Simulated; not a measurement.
Reaction (redistribution): `[SiH3][O][Sc]([Cl])[Cl]` + `CO[Si](F)(Cl)Cl` → `C[O][Sc]([Cl])[O][SiH3]` + `F[Si](Cl)(Cl)Cl`

Gas-phase electronic energies from the program, PBE0-D4/def2-TZVP geometries. CCSD(T)/CBS is the MP2 limit (def2-TZVPP, def2-QZVPP) plus CCSD(T) − MP2 in def2-TZVPP, frozen cores. DFT in def2-TZVPP. B3LYP here is the variant with VWN-RPA as its local correlation; programs differ in this. For Sc outer-core shells are correlated without core-valence functions, which leaves a few kJ/mol of doubt a bond. Scalar relativity is left out up to krypton. Each species was taken in one conformer, which may not be the lowest.

Question: Is it downhill or uphill in electronic energy at CCSD(T)/CBS, and by how much? (Estimate.)

Answer: Computed: Uphill: ΔE = +53.0 kJ/mol.

Question: What do these levels give: PBE-D4, BLYP-D4, B3LYP-D4, ωB97X-V, revPBE, r2SCAN, CCSD(T)/def2-SVP, MP2/def2-TZVPP, SCS-MP2/def2-TZVPP, CCSD/def2-TZVPP, CCSD(T)/def2-TZVPP, SCS-MP2/def2-QZVPP? (An estimate is asked.)

Answer: the program gave: PBE-D4 42.1, BLYP-D4 47.2, B3LYP-D4 53.6, ωB97X-V 54.0, revPBE 40.5, r2SCAN 53.2, CCSD(T)/def2-SVP 36.2, MP2/def2-TZVPP 52.0, SCS-MP2/def2-TZVPP 54.1, CCSD/def2-TZVPP 58.9, CCSD(T)/def2-TZVPP 56.1, SCS-MP2/def2-QZVPP 52.9 kJ/mol.

Largest T1 diagnostic among the species: 0.015.

From r2SCAN to r2SCAN0 (25 % exact exchange), in def2-TZVPP and without D4, ΔE moves by +5.0 kJ/mol. In def2-TZVPP, CCSD(T) changes the Hartree–Fock value by −21.4 kJ/mol (the triples alone add −2.8 kJ/mol) and MP2 changes it by −25.5 kJ/mol. At CCSD(T), def2-SVP lies −16.8 kJ/mol from the extrapolated value and def2-TZVPP +3.1 kJ/mol.

Wall times of runs on species here (5 to 12 atoms): PBE-D4/def2-TZVPP single point (4 runs), 1.5 to 19 s each on 2 to 4 threads, plus one NVIDIA H100 GPU for one of the runs; PBE0-D4/def2-TZVP vibrational analysis (4 runs), 55 s to 2.9 min each on 2 to 4 threads, plus one NVIDIA H100 GPU for one of the runs. They ran on various AMD EPYC, Arm Neoverse and Intel Xeon processors (where recorded). Some hosts and some GPUs were shared, so the times are rough. The program was a development build.
